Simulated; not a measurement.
C₃H₇ClSi, SMILES `C[Si@H]1C[C@H]1Cl`. Charge 0, multiplicity 1. The geometry is a stationary point of PBE0-D4/def2-TZVP.

```xyz
12

C     0.780    1.528   -0.702
Si   -0.198   -0.048   -0.745
C     0.217   -1.418    0.430
C    -1.051   -0.628    0.795
Cl   -1.004    0.305    2.293
H     0.178    2.367   -1.057
H     1.673    1.457   -1.327
H     1.087    1.735    0.325
H    -0.835   -0.391   -2.037
H     1.061   -1.254    1.094
H     0.071   -2.467    0.193
H    -1.979   -1.186    0.736
```

What is the dipole moment at ωB97M-V/def2-TZVPP? (An estimate is asked.)

The calculation gave: 2.11 D, with components (0.77, -0.05, -1.97) D in this frame, pointing from negative to positive charge.

And with PBE, r2SCAN, B3LYP? (Best estimate.)

The calculation gave: PBE 1.90 D, r2SCAN 2.04 D, B3LYP 2.07 D.

Give the Mulliken charges with ωB97M-V, B3LYP, PBE in def2-TZVPP. (Estimate.)

The program gave:
```tsv
atom	ωB97M-V	B3LYP	PBE
C1	-0.41	-0.36	-0.34
Si2	0.31	0.31	0.22
C3	-0.31	-0.27	-0.22
C4	-0.15	-0.07	-0.05
Cl5	-0.12	-0.17	-0.15
H6	0.12	0.11	0.11
H7	0.12	0.11	0.11
H8	0.12	0.11	0.11
H9	-0.03	-0.08	-0.07
H10	0.11	0.10	0.09
H11	0.11	0.09	0.09
H12	0.12	0.11	0.10
```

B3LYP here is the variant with VWN-RPA as its local correlation; programs differ in this.

Wall times of runs on this molecule (12 atoms): PBE0-D4/def2-TZVPP single point, 3.8 s; wB97M-V/def2-TZVPP single point, 14 s; PBE0-D4/def2-TZVP relaxation, 52 s. They ran on 4 threads of Arm Neoverse V1. The hosts were shared, so the times are rough. The program was a development build.
